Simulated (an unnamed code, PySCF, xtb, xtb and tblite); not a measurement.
Internal rotation in oxalic acid, SMILES O=C(O)C(=O)O. Scanned: dihedral O1–C2–C4–O5; all other coordinates were relaxed at B3LYP-D3(BJ)/def2-SVP. Points at φ and −φ are mirror images.

Atom numbering (GFN2-xTB optimised geometry, Å):
```
8

O     -1.0107     0.8484    -1.1535
C     -0.7307     0.2481    -0.0078
O     -1.5016     0.1011     0.8968
C      0.7328    -0.2419     0.0106
O      1.0053    -0.8650     1.1459
O      1.5100    -0.0760    -0.8854
H     -1.9310     1.1610    -1.1720
H      1.9262    -1.1756     1.1654
```

GFN2-xTB, on its own relaxed geometries (the stored frames are those of B3LYP-D3(BJ)/def2-SVP) (xtb and tblite); GFN1-xTB // B3LYP-D3(BJ)/def2-SVP (xtb); RKS-M06-2X/6-31G* = restricted M06-2X/6-31G*, spherical d // B3LYP-D3(BJ)/def2-SVP run with PySCF 2.14.0; CCSD(T)/cc-pVTZ = CCSD(T) on RHF/cc-pVTZ, frozen core // B3LYP-D3(BJ)/def2-SVP in the unnamed code.

Energies relative to the lowest point of each profile, in kcal/mol; the last columns give the difference from CCSD(T):

```json
[
 {"φ / °": "-150", "GFN2-xTB": "0.5", "GFN1-xTB": "0.1", "RKS-M06-2X/6-31G*": "0.5", "CCSD(T)/cc-pVTZ": "0.2", "GFN2-xTB − CCSD(T)/cc-pVTZ": "0.2", "GFN1-xTB − CCSD(T)/cc-pVTZ": "-0.1", "RKS-M06-2X/6-31G* − CCSD(T)/cc-pVTZ": "0.3"},
 {"φ / °": "-120", "GFN2-xTB": "0.1", "GFN1-xTB": "0.0", "RKS-M06-2X/6-31G*": "1.8", "CCSD(T)/cc-pVTZ": "0.8", "GFN2-xTB − CCSD(T)/cc-pVTZ": "-0.6", "GFN1-xTB − CCSD(T)/cc-pVTZ": "-0.8", "RKS-M06-2X/6-31G* − CCSD(T)/cc-pVTZ": "1.1"},
 {"φ / °": "-90", "GFN2-xTB": "0.0", "GFN1-xTB": "0.0", "RKS-M06-2X/6-31G*": "2.6", "CCSD(T)/cc-pVTZ": "1.1", "GFN2-xTB − CCSD(T)/cc-pVTZ": "-1.1", "GFN1-xTB − CCSD(T)/cc-pVTZ": "-1.1", "RKS-M06-2X/6-31G* − CCSD(T)/cc-pVTZ": "1.5"},
 {"φ / °": "-60", "GFN2-xTB": "0.2", "GFN1-xTB": "0.2", "RKS-M06-2X/6-31G*": "1.8", "CCSD(T)/cc-pVTZ": "0.9", "GFN2-xTB − CCSD(T)/cc-pVTZ": "-0.7", "GFN1-xTB − CCSD(T)/cc-pVTZ": "-0.8", "RKS-M06-2X/6-31G* − CCSD(T)/cc-pVTZ": "0.9"},
 {"φ / °": "-30", "GFN2-xTB": "0.7", "GFN1-xTB": "0.4", "RKS-M06-2X/6-31G*": "0.8", "CCSD(T)/cc-pVTZ": "0.7", "GFN2-xTB − CCSD(T)/cc-pVTZ": "0.0", "GFN1-xTB − CCSD(T)/cc-pVTZ": "-0.2", "RKS-M06-2X/6-31G* − CCSD(T)/cc-pVTZ": "0.1"},
 {"φ / °": "0", "GFN2-xTB": "1.0", "GFN1-xTB": "0.6", "RKS-M06-2X/6-31G*": "0.5", "CCSD(T)/cc-pVTZ": "0.7", "GFN2-xTB − CCSD(T)/cc-pVTZ": "0.3", "GFN1-xTB − CCSD(T)/cc-pVTZ": "-0.1", "RKS-M06-2X/6-31G* − CCSD(T)/cc-pVTZ": "-0.2"},
 {"φ / °": "30", "GFN2-xTB": "0.7", "GFN1-xTB": "0.4", "RKS-M06-2X/6-31G*": "0.8", "CCSD(T)/cc-pVTZ": "0.7", "GFN2-xTB − CCSD(T)/cc-pVTZ": "0.0", "GFN1-xTB − CCSD(T)/cc-pVTZ": "-0.2", "RKS-M06-2X/6-31G* − CCSD(T)/cc-pVTZ": "0.1"},
 {"φ / °": "60", "GFN2-xTB": "0.2", "GFN1-xTB": "0.2", "RKS-M06-2X/6-31G*": "1.8", "CCSD(T)/cc-pVTZ": "0.9", "GFN2-xTB − CCSD(T)/cc-pVTZ": "-0.7", "GFN1-xTB − CCSD(T)/cc-pVTZ": "-0.8", "RKS-M06-2X/6-31G* − CCSD(T)/cc-pVTZ": "0.9"},
 {"φ / °": "90", "GFN2-xTB": "0.0", "GFN1-xTB": "0.0", "RKS-M06-2X/6-31G*": "2.6", "CCSD(T)/cc-pVTZ": "1.1", "GFN2-xTB − CCSD(T)/cc-pVTZ": "-1.1", "GFN1-xTB − CCSD(T)/cc-pVTZ": "-1.1", "RKS-M06-2X/6-31G* − CCSD(T)/cc-pVTZ": "1.5"},
 {"φ / °": "120", "GFN2-xTB": "0.1", "GFN1-xTB": "0.0", "RKS-M06-2X/6-31G*": "1.8", "CCSD(T)/cc-pVTZ": "0.8", "GFN2-xTB − CCSD(T)/cc-pVTZ": "-0.6", "GFN1-xTB − CCSD(T)/cc-pVTZ": "-0.8", "RKS-M06-2X/6-31G* − CCSD(T)/cc-pVTZ": "1.1"},
 {"φ / °": "150", "GFN2-xTB": "0.5", "GFN1-xTB": "0.1", "RKS-M06-2X/6-31G*": "0.5", "CCSD(T)/cc-pVTZ": "0.2", "GFN2-xTB − CCSD(T)/cc-pVTZ": "0.2", "GFN1-xTB − CCSD(T)/cc-pVTZ": "-0.1", "RKS-M06-2X/6-31G* − CCSD(T)/cc-pVTZ": "0.3"},
 {"φ / °": "180", "GFN2-xTB": "0.7", "GFN1-xTB": "0.2", "RKS-M06-2X/6-31G*": "0.0", "CCSD(T)/cc-pVTZ": "0.0", "GFN2-xTB − CCSD(T)/cc-pVTZ": "0.7", "GFN1-xTB − CCSD(T)/cc-pVTZ": "0.2", "RKS-M06-2X/6-31G* − CCSD(T)/cc-pVTZ": "0.0"}
]
```

GFN2-xTB is furthest from CCSD(T)/cc-pVTZ at -90 (-1.1 kcal/mol, below); its mean absolute difference over the points is 0.5 kcal/mol.

GFN1-xTB is furthest from CCSD(T)/cc-pVTZ at -90 (-1.1 kcal/mol, below); its mean absolute difference over the points is 0.5 kcal/mol.

RKS-M06-2X/6-31G* is furthest from CCSD(T)/cc-pVTZ at -90 (1.5 kcal/mol, above); its mean absolute difference over the points is 0.7 kcal/mol.
